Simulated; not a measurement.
All-electron atom: Si I in [Ne] 3s2 4f2 (not the ground configuration).

Calculated with a radial shooting solver on a logarithmic mesh with Libxc functionals: non-relativistic Kohn-Sham, r2SCAN, spin-polarised, spherical densities, point nucleus; open shells are filled with parallel spins first; meta-GGA in the generalised Kohn-Sham scheme.

Energy parts (Ry):
part                       energy
total                  -577.23545
kinetic                 576.44267
electron-nucleus      -1362.41616
Hartree                 249.35588
exchange-correlation    -40.61784

Orbitals (lengths in bohr, moments of r in powers of bohr; <r^-3> diverges for s and p1/2):
orbital  occ.  eigenvalue (Ry)    <r^-3>     <r>
1s up       1        -132.9381         -  0.1116
1s down     1        -132.9381         -  0.1116
2s up       1        -11.65102         -  0.5666
2s down     1        -11.65100         -  0.5666
2p up       3         -8.33577     48.04  0.5356
2p down     3         -8.33576     48.04  0.5356
3s up       1         -1.69112         -   1.970
3s down     1         -1.69129         -   1.972
4f up       2         -0.04525  0.001858   10.97

The highest occupied level is 4f up at -0.616 eV. The spin density at the nucleus is 0.007575 e/bohr^3 (1s 0.000155, 2s 0.000496, 3s 0.006925), a Fermi contact field of 0.397 T. The density falls to 0.001 e/bohr^3 at r = 3.48 bohr. Spin moment in Bohr magnetons: 2. Summed over all electrons, <r^2> = 282.6 bohr^2, which gives a Langevin (diamagnetic) susceptibility term of -224 x 10^-6 cm^3/mol.

Run time: the calculation behind this took 0.75 s (wall time) on one thread (processor not recorded).
